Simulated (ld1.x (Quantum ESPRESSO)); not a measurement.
# Logarithmic derivatives: thulium, PAW

ld1.x (Quantum ESPRESSO) 7.5 input, shortened:

```
&input
   title='Tm', zed=69., rel=1, dft='PZ', iswitch=3,
   config='[Xe] 4f13 5d0 6s1 6p1'
 /
 &inputp
   pseudotype=3, lpaw=.true., tm=.true., lloc=-1, rcloc=0.75,
   nlcc=.true., new_core_ps=.true., rcore=0.90,
   which_augfun='BESSEL', rmatch_augfun=0.80
 /
8
5S  1  0   2.00   0.00  1.65  2.05  0.0
6S  2  0   1.00   0.00  1.65  2.05  0.0
5P  2  1   6.00   0.00  1.95  2.20  0.0
6P  3  1   1.00   0.00  1.95  2.20  0.0
5D  3  2   0.00   0.00  3.60  3.85  0.0
5D  3  2   0.00   2.60  3.60  3.85  0.0
4F  4  3  13.00   0.00  0.75  0.90  0.0
4F  4  3   0.00   1.70  0.75  0.90  0.0
 &test
   configts(1)='4f13 5s2 5p6 5d0 6s1 6p1'
 /
```

The phase is arctan(r·u′/u) with u = r·R(r), unwrapped; energies in Ry, scanned from -6 to 5 Ry. A pole is an energy at which the radial function vanishes at the test radius. The pseudo phase is shifted by a multiple of π to meet the all-electron one at the reference energy, and phase errors are pseudo minus all-electron; the curves can meet again beyond the range given. Levels narrower than the energy grid can be missing from the lists of poles. n/a: not evaluated, since a narrow level or a reset projector energy made the automatic matching unsafe.

| channel | radius (bohr) | reference energy (Ry) | poles, all-electron | poles, pseudo | unbroken range about the reference energy with phases within 0.05 rad | phase error 1 Ry above the reference energy (rad) |
| --- | --- | --- | --- | --- | --- | --- |
| s | 4.20 | -0.36 | 0.15, 3.33 | 0.15, 3.45 | below 1.4 | +0.002 |
| d | 4.20 | -0.15 | 0.04, 2.21 | 0.04, 2.21 | n/a | n/a |
| f | 4.20 | -0.36 | -0.34, 1.66, 4.38 | -0.34, 1.66, 4.38 | the whole range | +0.000 |

Note: ghost state, extra bound levels that the all-electron valence spectrum of the same l lacks: d at -27.0 eV (s, p not tested). A true bound ghost makes a file unfit for plane-wave use. Its overlap operator is not positive definite in a basis up to 400 Ry (lowest eigenvalue s -0.12, p -0.50), so the file is unfit for use: the generalised eigenproblem breaks down once the basis is large enough, and its test numbers describe a broken file.

Phases in the f channel:

```
E (Ry)  all-electron  pseudo
 -6.00         1.476   1.476
 -5.74         1.474   1.474
 -5.48         1.472   1.472
 -5.22         1.469   1.469
 -4.96         1.467   1.467
 -4.70         1.464   1.464
 -4.44         1.461   1.461
 -4.18         1.458   1.458
 -3.92         1.455   1.455
 -3.66         1.451   1.451
 -3.40         1.447   1.447
 -3.14         1.442   1.442
 -2.88         1.437   1.437
 -2.62         1.432   1.432
 -2.36         1.425   1.425
 -2.10         1.418   1.418
 -1.84         1.409   1.409
 -1.58         1.398   1.398
 -1.32         1.385   1.385
 -1.06         1.369   1.369
 -0.80         1.348   1.348
 -0.54         1.316   1.316
 -0.28        -1.844  -1.844
 -0.02        -1.920  -1.920
  0.24        -2.045  -2.045
  0.50        -2.373  -2.373
  0.76        -3.478  -3.478
  1.02        -4.316  -4.316
  1.28        -4.562  -4.562
  1.54        -4.675  -4.675
  1.80        -4.752  -4.752
  2.06        -4.824  -4.824
  2.32        -4.923  -4.923
  2.58        -5.136  -5.136
  2.84        -6.134  -6.134
  3.10        -7.388  -7.388
  3.36        -7.640  -7.640
  3.62        -7.735  -7.735
  3.88        -7.789  -7.789
  4.14        -7.826  -7.826
  4.40        -7.856  -7.856
  4.66        -7.884  -7.884
  4.92        -7.913  -7.913
```

Time and hardware: the calculation behind this took 3.7 s of wall time on one thread (processor not recorded).
